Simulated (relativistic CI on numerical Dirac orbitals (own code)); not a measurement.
# Slater and spin-orbit integrals, Po⁶¹⁺

These numbers are calculated, not measured: Dirac-Coulomb-Breit CI, separate exchange-only KLI orbitals for each configuration, model QED (radiative potential, 1s self-energy scaled to tabulated hydrogen-like ionisation energies), unscaled Slater integrals (own radial code, finite nucleus).

Slater integrals F^k, G^k are unscaled and averaged over j, outside the closed core [Ne]; ζ comes from projecting the Hamiltonian with its Breit term on Σ l·s of the shell.

- 3s2 3p6 3d5: F^2(3d,3d) = 705310, F^4(3d,3d) = 455800, ζ(3d) = 422430 cm⁻¹; <r>(3d) = 0.145, <r^2>(3d) = 0.02433 (bohr units).
- 3s2 3p5 3d6: ζ(3p) = 3.2709e+06, F^2(3d,3d) = 704500, F^4(3d,3d) = 455250, F^2(3p,3d) = 609620, G^1(3p,3d) = 645910, G^3(3p,3d) = 431580, ζ(3d) = 419670 cm⁻¹; <r>(3p) = 0.1611, <r^2>(3p) = 0.03018, <r>(3d) = 0.1451, <r^2>(3d) = 0.02438 (bohr units).
- 3s2 3p4 3d7: F^2(3p,3p) = 602190, ζ(3p) = 3.2696e+06, F^2(3d,3d) = 703670, F^4(3d,3d) = 454690, F^2(3p,3d) = 609250, G^1(3p,3d) = 645950, G^3(3p,3d) = 431480, ζ(3d) = 416920 cm⁻¹; <r>(3p) = 0.1612, <r^2>(3p) = 0.03021, <r>(3d) = 0.1453, <r^2>(3d) = 0.02444 (bohr units).

Problem. Give the Racah parameters of the d shell in 3s2 3p6 3d5.

Solution. B = F²/49 − 5F⁴/441 = 9226 cm⁻¹ and C = 35F⁴/441 = 36175 cm⁻¹.

Averages of the first 10 configurations, taken without configuration mixing, which lowers the lowest level and can move excited configurations by several eV; other configurations of the list can lie among them:

```tsv
Configuration	Parity	States	Average energy above the lowest level (eV)
3s2 3p6 3d5	even	252	271.6
3s2 3p5 3d6	odd	1260	944.1
3s2 3p4 3d7	even	1800	1626.4
3s 3p6 3d6	even	420	1633.5
3p6 3d7	even	120	3008.7
3s 3p5 3d7	odd	1440	2304.1
3s2 3p6 3d4 4s	even	420	2804.2
3s2 3p6 3d4 4p	odd	1260	3067.9
3s2 3p4 3d6 4s	even	6300	4135.8
3s2 3p5 3d5 4s	odd	3024	3465.0
```

Time and hardware: the run behind this took 2.3 s on one thread (processor not recorded).
